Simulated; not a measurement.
Input (CCSD(T)/def2-QZVPP):
A basis named .json is the Basis Set Exchange file of that set.

Input:
```yaml
crystal:
  periodic: [false, false, false]
  atoms:
    - {symbol: Pb, position_ang: [-0.00000000, -0.00000000, -0.17080970]}
    - {symbol: O, position_ang: [0.00000000, 0.00000000, 1.75079948]}
basis:
  gaussian:
    orbitals: def2-QZVPP.json
magnetization: {spin_polarized: false}
correlation: {method: ccsd_t, electrons: outside_noble_gas}
```

Output:

```
Functional definition: HF
integrals: 0.28 GiB planned
859 factors; integrals over basis functions are off by at most 1.0e-3 eV
mean field: 0.37 GiB planned
mean field evaluation 1: about -7248.8011 eV, gradient 6.1e1 eV
mean field evaluation 2: about -7248.8022 eV, gradient 6.1e1 eV
mean field evaluation 4: about -7256.7259 eV, gradient 8.0e0 eV
mean field evaluation 8: about -7256.9303 eV, gradient 3.2e-1 eV
mean field evaluation 16: about -7256.7243 eV, gradient 8.0e0 eV
mean field evaluation 32: about -7249.2046 eV, gradient 9.6e-3 eV
mean field evaluation 64: about -7246.3124 eV, gradient 3.8e1 eV
mean field evaluation 96: about -7249.1891 eV, gradient 1.2e0 eV
mean field -7256.93176418 eV, -266.6873234087 hartree, gradient 5.5e-6 eV, S^2 0.000000; 0 other end points of the search recorded, 0 dependent functions left out; unrestricted orbitals would lower it
10 core orbitals not correlated, not the lowest: weight in the atoms' cores, before any rotation towards them, 0.590 or more for the frozen orbitals, at most 0.402 for the correlated occupied ones
reference -7256.93176418 eV, -266.6873234087 hartree; 5, 5 occupied and 124, 124 virtual orbitals, 859 factors
second order -10.17559480 eV of doubles, -0.00000000 eV of singles
coupled cluster: 0.51 GiB planned
cycle   1  -8.71178951 eV  change     1.5e0 eV  update   2.4e-1
cycle   2  -9.38672544 eV  change   -6.7e-1 eV  update   1.9e-1
cycle   3  -9.55067739 eV  change   -1.6e-1 eV  update   4.8e-2
cycle   4  -9.55268110 eV  change   -2.0e-3 eV  update   2.7e-2
cycle   5  -9.54363471 eV  change    9.0e-3 eV  update   7.2e-3
cycle   6  -9.54802935 eV  change   -4.4e-3 eV  update   3.6e-3
cycle   7  -9.54586883 eV  change    2.2e-3 eV  update   1.3e-3
cycle   8  -9.54495698 eV  change    9.1e-4 eV  update   4.7e-4
cycle   9  -9.54525436 eV  change   -3.0e-4 eV  update   2.2e-4
cycle  10  -9.54530650 eV  change   -5.2e-5 eV  update   6.0e-5
cycle  11  -9.54526177 eV  change    4.5e-5 eV  update   2.9e-5
cycle  12  -9.54525349 eV  change    8.3e-6 eV  update   1.3e-5
cycle  13  -9.54527612 eV  change   -2.3e-5 eV  update   4.0e-6
cycle  14  -9.54527359 eV  change    2.5e-6 eV  update   1.3e-6
perturbative correction -0.67471959 eV, -0.0247954877 hartree
Total energy: -7267.15175737 eV, -267.0629012308 hartree
```
